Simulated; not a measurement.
Consider the formal exchange of groups at a C–C bond: `OC(F)(CF)CF` + SiH₄ → `OC(F)([SiH3])CF` + `CF`.

Gas-phase electronic energies from the program, PBE0-D4/def2-TZVP geometries. CBS: MP2 limit from def2 TZ/QZ plus the TZ coupled-cluster correction, frozen cores. This one scheme is used for every species. DFT in def2-TZVPP. B3LYP here is the variant with VWN-RPA as its local correlation; programs differ in this. One conformer a species, not always the lowest.

| level | ΔE (kJ/mol) |
| --- | --- |
| PBE-D4 | 7.9 |
| PBE0-D4 | 13.8 |
| B3LYP-D4 | 9.8 |
| PBE0 | 14.8 |
| MP2/def2-TZVPP | 16.9 |
| SCS-MP2/def2-TZVPP | 17.6 |
| CCSD(T)/def2-TZVPP | 19.3 |
| SCS-MP2/def2-QZVPP | 14.5 |

Q: What does CCSD(T)/CBS give? (Best estimate.)

A: The calculation gave: +14.2 kJ/mol. The listed levels differ from it by -6.3, -0.4, -4.4, 0.6, 2.7, 3.4, 5.1, 0.3 kJ/mol.

Largest T1 diagnostic among the species: 0.012.

In def2-TZVPP, CCSD(T) changes the Hartree–Fock value by −7.2 kJ/mol (the triples alone add −1.2 kJ/mol) and MP2 changes it by −9.5 kJ/mol. From PBE to PBE0 (25 % exact exchange), in def2-TZVPP and without D4, ΔE moves by +5.9 kJ/mol.

CCSD(T)/CBS has its own doubt, a few kJ/mol and more with outer-core shells, so smaller differences from it don't rank the levels.

Wall times of runs on species here (5 to 12 atoms): PBE-D4/def2-TZVPP single point (4 runs), 0.6 to 2.9 s each; CCSD(T)/def2-TZVPP single point (4 runs), 1 s to 8.4 min each. They ran on 2 to 4 threads of Arm Neoverse V2 (where recorded). Some hosts were shared, so the times are rough. The program was a development build.
